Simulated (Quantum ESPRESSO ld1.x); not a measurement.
Rn IV, 83 electrons, occupied as [Xe] 4f14 5d10 6p3 5f2 (not the ground configuration).

All-electron calculation, scalar-relativistic Kohn-Sham, LDA (Slater exchange, Perdew-Wang correlation), spin-polarised, spherical densities, point nucleus; open shells are filled with parallel spins first. Program: ld1.x of Quantum ESPRESSO 7.5.

Energy parts (eV):
total: -640542.9
kinetic: 734947.6
electron-nucleus: -1605076.2
Hartree: 240641.9
exchange-correlation: -11056.1

Orbitals (lengths in bohr, moments of r in powers of bohr; <r^-3> diverges for s and p1/2):
orbital  occ.  eigenvalue (eV)      <r^2>  <r^-3>   <1/r>
1s up       1       -98613.835  0.0003151       -   109.4
1s down     1       -98613.742  0.0003151       -   109.4
2s up       1       -17987.559   0.004752       -   25.73
2s down     1       -17987.514   0.004752       -   25.73
2p up       3       -15257.596   0.004121   35840   22.17
2p down     3       -15257.530   0.004121   35840   22.17
3s up       1        -4437.713    0.03049       -   9.518
3s down     1        -4437.601    0.03049       -   9.518
3p up       3        -3666.218    0.03199    8467   8.502
3p down     3        -3666.099    0.03199    8467   8.502
3d up       5        -2927.587    0.02653   994.8   7.948
3d down     5        -2927.486    0.02653   994.8   7.948
4s up       1        -1083.990     0.1436       -   4.126
4s down     1        -1083.856     0.1436       -   4.126
4p up       3         -831.435     0.1656    2143   3.679
4p down     3         -831.297     0.1656    2143   3.679
4d up       5         -554.420     0.1834   225.6   3.317
4d down     5         -554.273     0.1833   225.6   3.318
4f up       7         -252.251     0.1962   48.03   2.952
4f down     7         -252.077     0.1960   48.05   2.952
5s up       1         -236.706     0.6594       -   1.797
5s down     1         -236.242     0.6580       -   1.799
5p up       3         -162.643     0.8507   450.7   1.547
5p down     3         -162.023     0.8458   452.8   1.551
5d up       5          -81.004      1.310   34.95   1.227
5d down     5          -79.870      1.281   35.68   1.238
5f up       2          -17.842      5.924   1.602  0.5822
5f down     0          -14.965      6.588   1.658  0.5769
6s up       0          -54.866      3.443       -  0.7372
6s down     0          -51.614      3.391       -  0.7478
6p up       3          -38.061      4.999   70.11  0.6031
6p down     0          -34.504      5.088   70.47  0.6022
6d up       0          -20.765      9.625   4.402  0.4323
6d down     0          -18.026      10.97   3.590  0.4026
6f up       0           -8.376      36.09  0.4386  0.2495
6f down     0           -7.840      41.50  0.4256  0.2379
7p up       0          -14.981      21.27   18.97  0.2949
7p down     0          -13.903      23.61   16.50  0.2778

The highest occupied level is 5f up at -17.842 eV. The configuration is held as typed, so some empty levels lie below it. Summed over all electrons, <r^2> = 52.62 bohr^2, which gives a Langevin (diamagnetic) susceptibility term of -41.7 x 10^-6 cm^3/mol. The density falls to 0.001 e/bohr^3 at r = 4.07 bohr. Spin moment in Bohr magnetons: 5.

Cost: the run behind this needed 1.3 s on one thread (processor not recorded).
